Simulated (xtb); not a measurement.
Al2Cl2F4, singlet, at a GFN2-xTB geometry (such geometries of metal compounds can be far from the true shape). Base run: GFN2-xTB run with xtb.

Geometry (Å):
```xyz
8

Al     1.4596    -0.0089     0.0095
Al    -1.4596     0.0089    -0.0095
Cl     0.0097     1.6017    -0.0007
F      2.2318    -0.0130     1.4552
F      2.2506    -0.0143    -1.4259
Cl    -0.0097    -1.6017     0.0007
F     -2.2506     0.0143     1.4259
F     -2.2318     0.0130    -1.4552
```
Charge 0, spin multiplicity 1.
All else is at xtb's defaults.
Base energy -30.69400 Eh.

Each row names what was changed in the base input (with any setting that the change needs).

```
change        ΔE vs base (kJ/mol)  HOMO-LUMO gap (eV)  G_solv (kcal/mol)  SCF cycles
------------  -------------------  ------------------  -----------------  ----------
base                         0.00                8.82                  -          12
etemp = 3000                 0.00                8.82                  -          12
alpb = cs2                  -26.5                8.70              -6.45          13
acc = 1000                   0.47                8.87                  -           7
etemp = 5000                -0.02                8.82                  -          12
gbsa = chcl3               -24.58                8.57              -6.32          14
```

ALPB and GBSA are two models with their own fitted parameters for each solvent, which aren't always the measured dielectric constant.
